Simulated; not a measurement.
Results at the PBE0-D4/def2-TZVP geometry: HOMO energy (PBE/def2-TZVPP) -5.80 eV; size of the dipole moment (B3LYP/def2-TZVPP) 3.42 D; HOMO–LUMO gap (B3LYP/def2-TZVPP) 7.10 eV.

Each molecule was computed in one conformer, which needn't be the lowest.

(1) Which molecule gave them?
A. `CNB(C)N`
B. `NCNCN`
C. `BNCCN`
D. `B/C=C(\F)C=C`

## Answers

(1) C. The others give `NCNCN`: -5.24, 1.85, 6.98; `CNB(C)N`: -4.96, 1.11, 6.68; `B/C=C(\F)C=C`: -6.57, 2.84, 4.64.

B3LYP here is the variant with VWN-RPA as its local correlation; programs differ in this.

Wall time of a run on species here: PBE0-D4/def2-TZVP vibrational analysis, 3.4 min. It ran on 4 threads (processor not recorded). Development build of the program.
